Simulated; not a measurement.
Consider the cleavage of the In–Zn bond: `[OH][InH][ZnH]` + HBr → `[OH][InH][Br]` + `[ZnH2]`.

Calculated with an electronic-structure code (gas phase, PBE0-D4/def2-TZVP geometries, no zero-point term in ΔE). CCSD(T)/CBS adds triple-zeta CCSD(T) − MP2 to the extrapolated MP2 energy (def2 sets, frozen cores). DFT in def2-TZVPP. Elements past krypton have def2 core potentials. For Br, In outer-core shells are correlated without core-valence functions, which leaves a few kJ/mol of doubt a bond. Scalar relativity is left out up to krypton. One conformer a species, not always the lowest.

```tsv
level	ΔE (kcal/mol)
r2SCAN0-D4	-16.2
CCSD/def2-TZVPP	-15.2
```

Problem. What does CCSD(T)/CBS give? (An estimate is asked.)

Solution. The calculation gave: -14.9 kcal/mol. The listed levels differ from it by -1.3, -0.3 kcal/mol.

Largest T1 diagnostic among the species: 0.017.

From BLYP to BHLYP (50 % exact exchange), in def2-TZVPP and without D4, ΔE moves by −2.7 kcal/mol. In def2-TZVPP, CCSD(T) changes the Hartree–Fock value by +3.1 kcal/mol (the triples alone add −0.1 kcal/mol) and MP2 by +2.4 kcal/mol.

Wall-clock times of runs on species here (2 to 6 atoms): PBE0-D4/def2-TZVPP single point (4 runs), 0.5 to 3.1 s each; PBE0-D4/def2-TZVP vibrational analysis (4 runs), 3.5 to 70 s each. They ran on 2 to 4 threads of AMD EPYC 7R13 or Arm Neoverse V1 (where recorded). Some hosts were shared with other jobs. The program was a development build.
